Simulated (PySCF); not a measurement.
Isomers of C8H9ClSi.

All values: PBE0/pcSseg-1 (PySCF) at GFN2-xTB geometries, gas phase, one conformer each.

Problem. Rank by the highest IAO charge on any atom, highest value first.
A. `[CH:1]#[C:2]/[CH:3]=[C:4](/[C:5]#[CH:6])[CH2:7][SiH2:8][CH2:9][Cl:10]` with C3–C4–C7–Si8 91°, C4–C7–Si8–C9 62°, C7–Si8–C9–Cl10 61°
B. `[CH:1]#[C:2][C:3]1=[C:4]([CH2:5][SiH2:6][Cl:7])[CH:8]=[CH:9][CH2:10]1` with C3–C4–C5–Si6 97°, C4–C5–Si6–Cl7 178°
C. `C1C[Si](C#CC=C)(Cl)CC=1`
D. `[CH:1]#[C:2][C:3]#[C:4][C@@H:5]([Cl:6])[C@@H:7]1[CH2:8][CH2:9][SiH2:10]1` with C4–C5–C7–C8 176°, C5–C7–C8–C9 -131°, C7–C8–C9–Si10 10°, C8–C9–Si10–C7 -8°, C5–C7–Si10–C9 127°

Solution. C (+1.070 e), B (+0.819 e), A (+0.781 e), D (+0.734 e).

Problem. Rank by LUMO energy, lowest first.
A. `[CH:1]#[C:2][SiH2:3]/[CH:4]=[CH:5]/[C:6]([Cl:7])=[CH:8]/[CH:9]=[CH2:10]` with C2–Si3–C4–C5 0°, C4–C5–C6–Cl7 0°, C6–C8–C9–C10 -179°
B. `[CH:1]#[C:2][CH2:3][C:4]1=[CH:5][SiH2:6][CH:7]=[C:8]([Cl:9])[CH2:10]1` with C2–C3–C4–C5 114°
C. `C1C=CC[Si]1(Cl)C#CC=C`
D. `[CH:1]#[C:2][C@@H:3]([Cl:4])[CH:5]=[C:6]=[CH:7][SiH2:8][CH:9]=[CH2:10]` with C2–C3–C5–C6 133°, C6–C7–Si8–C9 -66°, C7–Si8–C9–C10 77°
E. `[CH:1]#[C:2][C:3]#[C:4][C@@H:5]([Cl:6])[C@H:7]1[CH2:8][CH2:9][SiH2:10]1` with C4–C5–C7–C8 68°, C5–C7–C8–C9 133°, C7–C8–C9–Si10 -11°, C8–C9–Si10–C7 9°, C5–C7–Si10–C9 -127°
F. `[CH:1]#[C:2]/[CH:3]=[C:4](/[C:5]#[CH:6])[CH2:7][SiH2:8][CH2:9][Cl:10]` with C3–C4–C7–Si8 91°, C4–C7–Si8–C9 62°, C7–Si8–C9–Cl10 61°

Solution. A (-1.97 eV), F (-1.71 eV), C (-1.38 eV), E (-1.26 eV), D (-1.07 eV), B (-0.46 eV).

Problem. Rank by the lowest Hirshfeld charge on any atom, highest value first.
A. `[CH:1]#[C:2]/[CH:3]=[C:4]1\[C:5](=[CH2:6])[CH2:7][C@H:8]1[SiH2:9][Cl:10]` with C7–C8–Si9–Cl10 -69°
B. `[CH:1]#[C:2][C:3]1=[C:4]([CH2:5][SiH2:6][Cl:7])[CH:8]=[CH:9][CH2:10]1` with C3–C4–C5–Si6 97°, C4–C5–Si6–Cl7 178°
C. `[CH:1]#[C:2]/[CH:3]=[C:4]1/[SiH2:5][C:6](=[CH2:7])[CH2:8][C@@H:9]1[Cl:10]` with C3–C4–Si5–C6 169°, C4–Si5–C6–C7 168°, Si5–C6–C8–C9 30°, C6–C8–C9–Cl10 76°
D. `[Cl:1][c:2]1[cH:3][cH:4][c:5]([SiH:6]2[CH2:7][CH2:8]2)[cH:9][cH:10]1` with C4–C5–Si6–C7 152°

Solution. C (-0.094 e), A (-0.125 e), B (-0.158 e), D (-0.171 e).

All values together:

```tsv
SMILES	μ (D)	HOMO (eV)	LUMO (eV)	lowest IAO charge (e)	highest IAO charge (e)	lowest Hirshfeld charge (e)	highest Hirshfeld charge (e)
C=CC#C[Si]1(Cl)CC=CC1	1.91	-7.22	-1.38	-0.561 (C)	+1.070 (Si)	-0.170 (C)	+0.406 (Si)
C#CC#C[C@@H](Cl)[C@H]1CC[SiH2]1	2.31	-7.38	-1.26	-0.542 (C)	+0.732 (Si)	-0.162 (C)	+0.344 (Si)
Clc1ccc([SiH]2CC2)cc1	1.14	-6.54	-1.04	-0.526 (C)	+0.783 (Si)	-0.171 (C)	+0.320 (Si)
C#CC#C[C@@H](Cl)[C@@H]1CC[SiH2]1	2.44	-7.49	-1.27	-0.542 (C)	+0.734 (Si)	-0.161 (C)	+0.353 (Si)
C#CCC1=C[SiH2]C=C(Cl)C1	1.65	-7.44	-0.46	-0.463 (C)	+0.778 (Si)	-0.164 (C)	+0.336 (Si)
C#C/C=C1/[SiH2]C(=C)C[C@@H]1Cl	1.82	-7.20	-1.71	-0.292 (C)	+0.730 (Si)	-0.094 (C)	+0.325 (Si)
C#C/C=C1\C(=C)C[C@H]1[SiH2]Cl	1.12	-6.53	-1.79	-0.404 (C)	+0.805 (Si)	-0.125 (Cl)	+0.345 (Si)
C#C/C=C(/C#C)C[SiH2]CCl	1.38	-6.70	-1.71	-0.536 (C)	+0.781 (Si)	-0.153 (C)	+0.342 (Si)
C#CC1=C(C[SiH2]Cl)C=CC1	2.14	-6.18	-1.37	-0.553 (C)	+0.819 (Si)	-0.158 (C)	+0.350 (Si)
C#C[C@@H](Cl)C=C=C[SiH2]C=C	1.67	-7.45	-1.07	-0.469 (C)	+0.779 (Si)	-0.148 (C)	+0.351 (Si)
C#C[SiH2]/C=C/C(Cl)=C/C=C	1.76	-6.54	-1.97	-0.435 (C)	+0.791 (Si)	-0.148 (C)	+0.361 (Si)
C#C/C=C(\C#C)C[SiH2]CCl	1.95	-6.65	-1.60	-0.530 (C)	+0.776 (Si)	-0.150 (C)	+0.342 (Si)
```

Conformers: `[CH:1]#[C:2][C:3]#[C:4][C@@H:5]([Cl:6])[C@H:7]1[CH2:8][CH2:9][SiH2:10]1` with C4–C5–C7–C8 68°, C5–C7–C8–C9 133°, C7–C8–C9–Si10 -11°, C8–C9–Si10–C7 9°, C5–C7–Si10–C9 -127°; `[Cl:1][c:2]1[cH:3][cH:4][c:5]([SiH:6]2[CH2:7][CH2:8]2)[cH:9][cH:10]1` with C4–C5–Si6–C7 152°; `[CH:1]#[C:2][C:3]#[C:4][C@@H:5]([Cl:6])[C@@H:7]1[CH2:8][CH2:9][SiH2:10]1` with C4–C5–C7–C8 176°, C5–C7–C8–C9 -131°, C7–C8–C9–Si10 10°, C8–C9–Si10–C7 -8°, C5–C7–Si10–C9 127°; `[CH:1]#[C:2][CH2:3][C:4]1=[CH:5][SiH2:6][CH:7]=[C:8]([Cl:9])[CH2:10]1` with C2–C3–C4–C5 114°; `[CH:1]#[C:2]/[CH:3]=[C:4]1/[SiH2:5][C:6](=[CH2:7])[CH2:8][C@@H:9]1[Cl:10]` with C3–C4–Si5–C6 169°, C4–Si5–C6–C7 168°, Si5–C6–C8–C9 30°, C6–C8–C9–Cl10 76°; `[CH:1]#[C:2]/[CH:3]=[C:4]1\[C:5](=[CH2:6])[CH2:7][C@H:8]1[SiH2:9][Cl:10]` with C7–C8–Si9–Cl10 -69°; `[CH:1]#[C:2]/[CH:3]=[C:4](/[C:5]#[CH:6])[CH2:7][SiH2:8][CH2:9][Cl:10]` with C3–C4–C7–Si8 91°, C4–C7–Si8–C9 62°, C7–Si8–C9–Cl10 61°; `[CH:1]#[C:2][C:3]1=[C:4]([CH2:5][SiH2:6][Cl:7])[CH:8]=[CH:9][CH2:10]1` with C3–C4–C5–Si6 97°, C4–C5–Si6–Cl7 178°; `[CH:1]#[C:2][C@@H:3]([Cl:4])[CH:5]=[C:6]=[CH:7][SiH2:8][CH:9]=[CH2:10]` with C2–C3–C5–C6 133°, C6–C7–Si8–C9 -66°, C7–Si8–C9–C10 77°; `[CH:1]#[C:2][SiH2:3]/[CH:4]=[CH:5]/[C:6]([Cl:7])=[CH:8]/[CH:9]=[CH2:10]` with C2–Si3–C4–C5 0°, C4–C5–C6–Cl7 0°, C6–C8–C9–C10 -179°; `[CH:1]#[C:2]/[CH:3]=[C:4](\[C:5]#[CH:6])[CH2:7][SiH2:8][CH2:9][Cl:10]` with C3–C4–C7–Si8 -101°, C4–C7–Si8–C9 52°, C7–Si8–C9–Cl10 62°.

Cost: 12 timed runs behind this (PBE0/pcSseg-1 NMR shielding; inputs of 19 atoms) took 47 to 98 s of wall time each (median 64 s), on one thread of Arm Neoverse N1 or Arm Neoverse V2. The hosts were shared, so the times are rough.
